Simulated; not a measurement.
Results of a calculation; reference values are marked as such.
Lr+, 102 electrons, occupied as [Rn] 5f14 7s2 (the NIST ground configuration). Level of theory: scalar-relativistic Kohn-Sham, r2SCAN, spin-polarised, spherical densities, finite nucleus; meta-GGA in the generalised Kohn-Sham scheme; Fermi nuclear charge, rms radius 5.95 fm (estimated from 0.836 A^(1/3) + 0.57 fm) (a radial shooting solver on a logarithmic mesh with Libxc functionals).

X-ray form factor f0, the Fourier transform of the density (f0(0) = 102):

sin(theta)/lambda (1/angstrom),f0 (electrons)
0.05,100.756
0.1,97.511
0.15,93.199
0.2,88.476
0.25,83.647
0.3,78.881
0.4,70.050
0.5,62.580
0.6,56.450
0.8,47.160
1,40.455
1.25,34.188
1.5,29.190
2,21.376

The run behind this needed 0.33 s on one thread (processor not recorded).
